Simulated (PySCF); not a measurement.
A GIAO shielding run with PySCF 2.14.0 with density-fitted response routines (density fitting, non-relativistic, gas phase) on SMILES CN[SiH2]SC(C)C, C4H13NSSi:

```
$ OMP_NUM_THREADS=1 python probes_run.py task.json out

{"job": {"kind": "nmr", "xc": "PBE0", "basis": "pcSseg-1"}, "charge": 0, "multiplicity": 1}
C      3.761205    -0.004660    -0.323600
N      2.493923    -0.108871     0.350245
Si     1.003915    -0.008193    -0.472217
S     -0.392217    -0.442073     1.090969
C     -2.048597    -0.153468     0.347437
C     -2.307667    -1.082333    -0.825985
C     -2.249368     1.306817    -0.018893
H      4.520772     0.383560     0.356938
H      3.655316     0.684092    -1.158463
H      4.107272    -0.966895    -0.716914
H      2.545156    -0.651193     1.199111
H      0.809288    -0.959998    -1.574129
H      0.856809     1.357170    -0.976239
H     -2.718353    -0.415769     1.171513
H     -2.077979    -2.109985    -0.555453
H     -1.696713    -0.799296    -1.679917
H     -3.355941    -1.024865    -1.115269
H     -1.626694     1.579087    -0.867962
H     -1.993769     1.948371     0.820847
H     -3.291503     1.479183    -0.284145
```

Hardware: 1 thread of an Arm Neoverse V1, shared host. The job also computes population analyses, field gradients.

Question: How large is the calculation?

Answer: 74 electrons, 198 basis functions and 1068 auxiliary functions.

Question: How long does it take, and how much memory does it need?

Answer: 42 s of wall time, with 12 SCF cycles and 5 response iterations; peak memory 0.87 GiB. Times on a shared host scatter by some tens of per cent.
